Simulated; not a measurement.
Species: Ra III. Configuration: [Rn].

All-electron calculation, scalar-relativistic Kohn-Sham, r2SCAN, spin-unpolarised, spherical densities, finite nucleus; meta-GGA in the generalised Kohn-Sham scheme; Fermi nuclear charge, rms radius 5.7211 fm. Program: a radial shooting solver on a logarithmic mesh with Libxc functionals.

Energy parts (Ry):
| part | energy |
|---|---|
| total | -49930.7689 |
| kinetic | 57666.5815 |
| electron-nucleus | -125447.7179 |
| Hartree | 18723.2650 |
| exchange-correlation | -872.8975 |

Orbitals (lengths in bohr, moments of r in powers of bohr; r(90%) holds 90 % of the orbital's charge):
\begin{tabular}{lrrrr}
orbital & occ. & eigenvalue (Ry) & <r> & r(90%) \\ \hline
1s & 2 & -7662.549 & 0.01457 & 0.0269 \\
2s & 2 & -1411.521 & 0.06119 & 0.0954 \\
2p & 6 & -1189.789 & 0.05640 & 0.0922 \\
3s & 2 & -351.8382 & 0.1577 & 0.232 \\
3p & 6 & -289.3019 & 0.1610 & 0.241 \\
3d & 10 & -231.0544 & 0.1463 & 0.226 \\
4s & 2 & -87.60774 & 0.3438 & 0.492 \\
4p & 6 & -67.06575 & 0.3683 & 0.532 \\
4d & 10 & -44.97519 & 0.3841 & 0.569 \\
4f & 14 & -21.14152 & 0.3878 & 0.605 \\
5s & 2 & -19.00983 & 0.7337 & 1.04 \\
5p & 6 & -12.88525 & 0.8262 & 1.18 \\
5d & 10 & -6.09617 & 0.9956 & 1.46 \\
6s & 2 & -3.53004 & 1.681 & 2.40 \\
6p & 6 & -2.13933 & 2.056 & 2.96 \\
\end{tabular}

The highest occupied level is 6p at -29.107 eV. The electron density at the nucleus is 4.846e+06 e/bohr^3 (large components only). Summed over all electrons, <r^2> = 57.76 bohr^2, which gives a Langevin (diamagnetic) susceptibility term of -45.7 x 10^-6 cm^3/mol. For comparison, the ionisation energy in NIST's Atomic Spectra Database is 31 eV (theoretical). In exact Kohn-Sham theory the highest level is minus the ionisation energy, but local and semilocal functionals leave it too shallow, through self-interaction and a potential that decays too fast; potentials with the right tail come closer. The density falls to 0.001 e/bohr^3 at r = 3.90 bohr.

Beside tabulated values, note that scalar-relativistic runs lack spin-orbit coupling.

Run time: the run behind this took 0.14 s on one thread (processor not recorded).
